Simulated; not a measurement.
The same group exchange along the group B, Al, In.

Calculated with an electronic-structure code (gas phase, PBE0-D4/def2-TZVP geometries, no zero-point term in ΔE). CCSD(T)/CBS adds triple-zeta CCSD(T) − MP2 to the extrapolated MP2 energy (def2 sets, frozen cores). Functionals use def2-TZVPP. Elements past krypton have def2 core potentials. For In outer-core shells are correlated without core-valence functions, which leaves a few kJ/mol of doubt a bond. One conformer a species, not always the lowest.

```
                                                                reaction  CCSD(T)/CBS(def2) (kJ/mol)
                       `CCB(O)S` + `CCCCCCCC#N` → `CCCCCCCCCC#N` + `OBS`                          58
`C[CH2][Al]([OH])[SH]` + `CCCCCCCC#N` → `CCCCCCCCCC#N` + `[OH][AlH][SH]`                          49
`C[CH2][In]([OH])[SH]` + `CCCCCCCC#N` → `CCCCCCCCCC#N` + `[OH][InH][SH]`                           ?
```

Question: Fill in the missing values. (An estimate is asked.)

Answer: the program gave: `C[CH2][In]([OH])[SH]` + `CCCCCCCC#N` → `CCCCCCCCCC#N` + `[OH][InH][SH]`: +38.1 kJ/mol.

Largest T1 diagnostic: 0.016, for `[OH][InH][SH]`.

Wall-clock times of runs on species here: PBE0-D4/def2-TZVP vibrational analysis (4 runs), 20 s to 3 min each. They ran on 2 to 4 threads of AMD EPYC 7R13 or Arm Neoverse V1 (where recorded), plus one NVIDIA H100 GPU for one of the runs. Some shared hosts and GPUs; development build.
